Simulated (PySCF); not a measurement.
From one molecule to another.

First species: C4H6Cl2SSi2.
InChI=1S/C4H6Cl2SSi2/c5-8-9(6)4-2-1-3-7-4/h1-3,9H,8H2/t9-/m1/s1

Second species: C7H9FOSi.
SMILES: `FCC1=CC(O[SiH3])=CC=C1`

Levels: PBE0/pcSseg-1 for dipole moment, HOMO energy, LUMO energy and HOMO–LUMO gap; GFN2-xTB for rotational constant A and rotational constant C. Geometries: GFN2-xTB. All species are isolated and taken at one optimised geometry, non-relativistic unless stated. Electronic properties by PySCF.

Dipoles, sizes and rotational constants follow the conformer. The torsions of the flexible species, by atom-mapped SMILES:
- `[Cl:1][SiH2:2][Si@@H:3]([Cl:4])[c:5]1[cH:6][cH:7][cH:8][s:9]1`: Cl1–Si2–Si3–Cl4 177°, Si2–Si3–C5–C6 -111°
- `[F:1][CH2:2][c:3]1[cH:4][cH:5][cH:6][c:7]([O:8][SiH3:9])[cH:10]1`: F1–C2–C3–C4 -177°, C6–C7–O8–Si9 180°

Values for the first species:

* Dipole moment: 1.25 D
* HOMO energy: -7.18 eV
* LUMO energy: -1.14 eV
* HOMO–LUMO gap: 6.04 eV
* Rotational constant A: 0.823 GHz
* Rotational constant C: 0.370 GHz

(1) Estimate the same properties for the second species, and the change in each.

Results:

(1) 
```csv
property,first,second,second less first
dipole moment,1.25 D,0.95 D,-0.30 D
HOMO energy,-7.18 eV,-6.73 eV,+0.45 eV
LUMO energy,-1.14 eV,-0.30 eV,+0.84 eV
HOMO–LUMO gap,6.04 eV,6.43 eV,+0.39 eV
rotational constant A,0.823 GHz,1.560 GHz,+0.737 GHz
rotational constant C,0.370 GHz,0.529 GHz,+0.159 GHz
```

On the first: In atomic units the dipole is 0.49 e·bohr (1 au = 2.5417 D). A dipole of 1.25 D is allowed in C1, and pure rotational transitions are dipole-allowed.

On the second: In atomic units the dipole is 0.37 e·bohr (1 au = 2.5417 D).

Cost: of two timed runs behind this (PBE0/pcSseg-1 NMR shielding; inputs of 15 to 19 atoms), the shorter needed 43 s of wall time and the longer 2.3 min, on one thread of Arm Neoverse V1 or Intel Xeon at 2.5 GHz. The hosts were shared with other jobs, which can slow a run.
